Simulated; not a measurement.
Results of a calculation; reference values are marked as such.
Tm+, configuration [Xe] 4f13 6s1. Level of theory: scalar-relativistic Kohn-Sham, BLYP, spin-unpolarised, spherical densities, finite nucleus; Fermi nuclear charge, rms radius 5.2256 fm (a radial shooting solver on a logarithmic mesh with Libxc functionals).

Normalised radial functions P(r) = r R(r), r in bohr:

| r | 4s | 5p | 4f |
|---|---|---|---|
| 0.0007256 | 0.0990 | 0.0007 | 0.0000 |
| 0.0009833 | 0.1262 | 0.0012 | 0.0000 |
| 0.001343 | 0.1607 | 0.0020 | 0.0000 |
| 0.001821 | 0.2012 | 0.0033 | 0.0000 |
| 0.002487 | 0.2498 | 0.0056 | 0.0000 |
| 0.003371 | 0.3021 | 0.0093 | 0.0000 |
| 0.004568 | 0.3549 | 0.0154 | 0.0000 |
| 0.006241 | 0.4007 | 0.0256 | 0.0000 |
| 0.008459 | 0.4221 | 0.0413 | 0.0000 |
| 0.01146 | 0.3987 | 0.0649 | 0.0001 |
| 0.01566 | 0.3003 | 0.0995 | 0.0003 |
| 0.02123 | 0.1094 | 0.1428 | 0.0008 |
| 0.029 | -0.1792 | 0.1898 | 0.0023 |
| 0.0393 | -0.4850 | 0.2195 | 0.0065 |
| 0.05326 | -0.6654 | 0.2012 | 0.0176 |
| 0.07276 | -0.5141 | 0.0966 | 0.0457 |
| 0.09861 | 0.0457 | -0.0894 | 0.1067 |
| 0.1336 | 0.7458 | -0.2741 | 0.2262 |
| 0.1826 | 0.9513 | -0.2886 | 0.4321 |
| 0.2474 | 0.1939 | -0.0230 | 0.7036 |
| 0.338 | -1.0774 | 0.3632 | 0.9793 |
| 0.4581 | -1.6834 | 0.4472 | 1.1271 |
| 0.6209 | -1.2761 | 0.0432 | 1.0806 |
| 0.8483 | -0.5328 | -0.5794 | 0.8743 |
| 1.15 | -0.1248 | -0.9275 | 0.6187 |
| 1.571 | -0.0135 | -0.8411 | 0.3829 |
| 2.129 | -0.0006 | -0.5126 | 0.2147 |
| 2.885 | 0.0000 | -0.2121 | 0.1078 |
| 3.941 | 0.0000 | -0.0533 | 0.0455 |
| 5.341 | 0.0000 | -0.0076 | 0.0155 |
| 7.239 | 0.0000 | -0.0005 | 0.0037 |
| 9.889 | 0.0000 | 0.0000 | 0.0005 |

4s: eigenvalue -449.06 eV, 3 radial nodes at r = 0.0241, 0.0967, 0.260 bohr, <r> = 0.498 bohr, 90 % of the charge inside 0.715 bohr. 5p: eigenvalue -33.446 eV, 3 radial nodes at r = 0.0862, 0.252, 0.635 bohr, <r> = 1.47 bohr, 90 % of the charge inside 2.18 bohr. 4f: eigenvalue -9.586 eV, 0 radial nodes, <r> = 0.807 bohr, 90 % of the charge inside 1.42 bohr.

The run behind this took 0.22 s (wall time) on one thread (processor not recorded).
